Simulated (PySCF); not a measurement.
## Spinor energies of Rf⁶¹⁺ (rutherfordium, charge +61)

Start: [Kr] 4d7; 4d3/2 filled at m_j = -3/2, -1/2, +1/2, +3/2; 4d5/2 filled at m_j = +1/2, +3/2, +5/2. Calculated with PySCF 2.14 in an uncontracted even-tempered set (16 s from 11 bohr⁻², ratio 2.8; 14 p from 14 bohr⁻², ratio 2.8; 9 d from 14 bohr⁻², ratio 2.8; 3 f from 57 bohr⁻², ratio 3): generalised Hartree-Fock with the X2C-1e Hamiltonian and a Gaussian nucleus; one run each with spin-orbit coupling (SO) switched off, then screened by Boettger's factors.

```tsv
spinor shell	electrons	ε, spin-free (eV)	ε, screened SO (eV)	weight of nominal j (screened SO)	rms radius, screened SO (bohr)
1s1/2	2	-161440.2	-161255.5	1.000	0.0125
2s1/2	2	-34714.9	-34653.1	1.000	0.0508
2p1/2	2	-28215.0	-33662.7	1.000	0.0420
2p3/2	4	-28215.0	-26480.7	1.000	0.0532
3s1/2	2	-11682.6	-11660.4	1.000	0.129
3p1/2	2	-9889.2	-11213.2	1.000	0.122
3p3/2	4	-9889.2	-9445.6	1.000	0.143
3d3/2	4	-8598.5	-8791.9	1.000	0.123
3d5/2	6	-8598.5	-8454.6	1.000	0.128
4s1/2	2	-5306.3	-5298.0	1.000	0.270
4p1/2	2	-4659.6	-5107.5	1.000	0.264
4d3/2	4	-4165.3	-4226.2	0.999	0.283
4d5/2	3	-4165.3	-4116.6	0.999	0.292
```

Task: Where does 4p3/2 lie, and what is the 4p spin-orbit splitting (screened SO)?

Result: At -4506.2 eV, 601.29 eV above 4p1/2.

```tsv
quantity	spin-free	screened SO
E (hartree)	-35478.81770	-35690.39716
M_J	9/2	9/2
⟨J²⟩	24.750	24.751
⟨L²⟩	12.000	16.986
⟨S²⟩	3.750	2.734
```

Each row is a mean over spinors that exchange with the open shell spreads, by up to 32.653 eV (4p3/2).

Breit and QED terms are absent; they matter most for the inner s and p1/2 levels.

Densities and radii are taken from the X2C orbitals without a picture-change correction, which distorts them close to the nucleus.

Without spin-orbit coupling the j labels of p, d and f shells carry no meaning; the spin-free column gives the mean over the occupied spinors of each nl shell.

Time and hardware: of two timed runs behind this, the shorter needed 7.4 s of wall time and the longer 16 s, on one thread of Arm Neoverse V2. The hosts were shared with other jobs. Work shared with other runs, such as the integrals, isn't counted.
